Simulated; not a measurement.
`CC1BO1`. The species carries charge 0 and has multiplicity 1.

```xyz
9

C     0.526    0.525   -0.859
C    -0.374   -0.387   -0.086
B    -0.630   -0.297    1.402
O     0.306   -1.158    1.019
H    -0.079    1.164   -1.509
H     1.109    1.173   -0.202
H     1.218   -0.036   -1.493
H    -0.976   -1.058   -0.697
H    -1.099    0.073    2.425
```

**Question.** List the harmonic frequencies (cm⁻¹, unscaled) at PBE0-D4/def2-TZVP. (Best estimate.)

**Answer.** The calculation gave: 190, 332, 392, 694, 766, 829, 968, 1013, 1031, 1118, 1251, 1336, 1399, 1457, 1477, 1499, 2738, 3044, 3112, 3120, 3138.

**Question.** Is this a minimum?

**Answer.** Yes, all 21 modes are real.

**Question.** Give the ideal-gas thermochemistry at 298.15 K and 1 bar (rigid rotor, harmonic oscillator; point group C1, symmetry number 1).

**Answer.** Zero-point energy 184.9 kJ/mol; H(298) − E = 199.3 kJ/mol; entropy 280.9 J/(mol·K), of which translation 159.0, rotation 98.2, vibration 23.7; G(298) − E = 115.6 kJ/mol.

**Question.** Rotational constants (cm⁻¹)?

**Answer.** 0.7057, 0.2192, 0.2004.

Wall-clock times of runs on this molecule (9 atoms): PBE0-D4/def2-TZVP relaxation, 19 s; PBE0-D4/def2-TZVP vibrational analysis, 78 s. They ran on 2 threads of Arm Neoverse V2. The hosts were shared with other jobs. The program was a development build.
